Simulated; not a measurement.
Charge is removed step by step from the 5f7/2 level of neutral seaborgium, starting from [Rn] 5f(5/2: 6, 7/2: 8) 6d4 7s2. Calculated with a radial shooting solver on a logarithmic mesh with Libxc functionals: Dirac Kohn-Sham, LDA (Slater exchange, Perdew-Wang correlation), spin-unpolarised, spherical densities, point nucleus; open shells fill j = l - 1/2 first.

| removed (e) | E - E(0) (eV) | eigenvalue (eV) | E minus straight line (eV) |
|---|---|---|---|
| 0 | 0.000 | -26.474 | 0.000 |
| 0.125 | 3.416 | -28.187 | -0.798 |
| 0.25 | 7.049 | -29.949 | -1.379 |
| 0.375 | 10.905 | -31.756 | -1.737 |
| 0.5 | 14.990 | -33.605 | -1.866 |
| 0.625 | 19.308 | -35.494 | -1.762 |
| 0.75 | 23.865 | -37.420 | -1.419 |
| 0.875 | 28.664 | -39.381 | -0.833 |
| 1 | 33.711 | -41.376 | 0.000 |

Removing the whole electron costs 33.711 eV by Delta-SCF, against 26.474 eV from minus the eigenvalue at the starting occupation. Slater's transition state (half an electron removed) gives 33.605 eV. Integrating minus the eigenvalue over the occupation (Janak's theorem) gives 33.711 eV. The mean slope of the eigenvalue, de/dn, is 14.9 eV per electron.

Timing: 9 timed runs behind this needed 0.3 to 0.32 s of wall time each (median 0.31 s), on one thread (processor not recorded).
